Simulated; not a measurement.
Question: Coulomb parameter of the 5d shell of the tantalum ion Ta+ in the model configuration [Xe] 4f14 5d2 6s1 6p1, as a second difference U = [E(n + 0.5) + E(n - 0.5) - 2 E(n)] / (0.5)^2 with all orbitals relaxed. "Bare": the charge of the atom changes with n. "Screened": the 6p shell takes up the change at fixed total charge, which measures U(5d,5d) + U(6p,6p) - 2 U(5d,6p). Calculated with a radial shooting solver on a logarithmic mesh with Libxc functionals: Dirac Kohn-Sham, PBE, spin-unpolarised, spherical densities, finite nucleus; open shells are shared between the two j in proportion to 2j + 1; Fermi nuclear charge, rms radius 5.3507 fm. Estimate both.

Answer: U(bare) = 9.367 eV, U(screened by 6p) = 1.637 eV, against the Slater integral F0(5d,5d) = 12.292 eV with frozen orbitals.

Time and hardware: 5 timed runs behind this took 0.21 to 0.23 s of wall time each (median 0.22 s), on one thread (processor not recorded).
